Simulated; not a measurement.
Reactions of `CC=C(O)F`.

Computed with an electronic-structure code on PBE0-D4/def2-TZVP structures; ΔE is electronic, products minus reactants. CBS: MP2 limit from def2 TZ/QZ plus the TZ coupled-cluster correction, frozen cores. This one scheme is used for every species. Double bonds are as drawn, so ΔE can hold a change between cis and trans. DFT in def2-TZVPP. For Ge outer-core shells are correlated without core-valence functions, which leaves a few kJ/mol of doubt a bond. Scalar relativity is left out up to krypton. Each species was taken in one conformer, which may not be the lowest.

| reaction | CCSD(T)/CBS(def2) (kJ/mol) |
| --- | --- |
| `C/C=C(\O)F` → `C=C(F)OC` | 53 |
| `C/C=C(\O)F` → `CC1(F)CO1` | 43 |
| `C/C=C(\O)F` + `[Cl][GeH3]` → `[CH3][GeH2][Cl]` + `C=C(O)F` | -37 |
| `C/C=C(\O)F` + NH₃ → `N/C=C(\O)F` + CH₄ | ? |
| `C/C=C(\O)F` + HCl → `C/C=C(\O)Cl` + H–F | ? |
| `C/C=C(\O)F` → `FC1CCO1` | 40 |
| `C/C=C(\O)F` + `BO` → `BO/C(F)=C/C` + H₂O | 9 |
| `C/C=C(\O)F` + NH₃ → `C/C=C(\N)F` + H₂O | -12 |
| `C/C=C(\O)F` + `[CH3][GeH2][SH]` → `C[S][GeH2][CH3]` + `C=C(O)F` | 17 |
| `C/C=C(\O)F` → `CO/C=C/F` | ? |

(1) Fill in the missing values. (Estimate.)

Largest T1 diagnostic: 0.014, for `BO`.

Results:

(1) The calculation gave: `C/C=C(\O)F` + NH₃ → `N/C=C(\O)F` + CH₄: +30.3 kJ/mol; `C/C=C(\O)F` + HCl → `C/C=C(\O)Cl` + H–F: -9.7 kJ/mol; `C/C=C(\O)F` → `CO/C=C/F`: +87.6 kJ/mol.

Wall times of runs on species here (2 to 12 atoms): PBE0-D4/def2-TZVPP single point (20 runs), 0.15 to 3.5 s each; PBE0-D4/def2-TZVP vibrational analysis (17 runs), 0.8 s to 2.7 min each. They ran on 2 to 4 threads of various AMD EPYC, Arm Neoverse and Intel Xeon processors (where recorded). Some hosts were shared, so the times are rough. The program was a development build.
